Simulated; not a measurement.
Reactions of CH$_{8}$S$_{2}$Si$_{2}$, SMILES `CS[SiH2][SiH2]S`.

Program: an electronic-structure code. Geometries: PBE0-D4/def2-TZVP. ΔE: electronic, gas phase. CCSD(T)/CBS adds triple-zeta CCSD(T) − MP2 to the extrapolated MP2 energy (def2 sets, frozen cores). This one scheme is used for every species. For Se outer-core shells are correlated without core-valence functions, which leaves a few kJ/mol of doubt a bond. Scalar relativity is left out up to krypton. Each species was taken in one conformer, which may not be the lowest.

(1) Order these by ΔE at CCSD(T)/CBS, lowest first. (Estimate.)
A. `CS[SiH2][SiH2]S` + `OCS` → `OCS[SiH2]S` + `CS[SiH3]`
B. `CS[SiH2][SiH2]S` + `CC` → `CC[SiH2]SC` + `[SiH3]S`
C. `CS[SiH2][SiH2]S` → `CS[SiH2]S` + `[SiH2]`
D. `CS[SiH2][SiH2]S` + `BO` → `BO[SiH2]SC` + `[SiH3]S`
E. `CS[SiH2][SiH2]S` + `CCl` → `S[SiH2][SiH2]CCl` + CH₃SH
F. `CS[SiH2][SiH2]S` + H₂S → `S[SiH2]S` + `CS[SiH3]`
G. `CS[SiH2][SiH2]S` + H₂Se → `CS[SiH2][SeH]` + `[SiH3]S`

Largest T1 diagnostic: 0.014, for `[SiH2]`.

Results:

(1) D (-0.86 eV), A (-0.70 eV), G (-0.62 eV), F (-0.52 eV), B (+0.13 eV), E (+0.77 eV), C (+2.41 eV).

Wall times of runs on species here: PBE0-D4/def2-TZVP vibrational analysis (12 runs), 0.9 s to 2.7 min each. They ran on 2 to 4 threads of various AMD EPYC, Arm Neoverse and Intel Xeon processors (where recorded). Some shared hosts; development build.
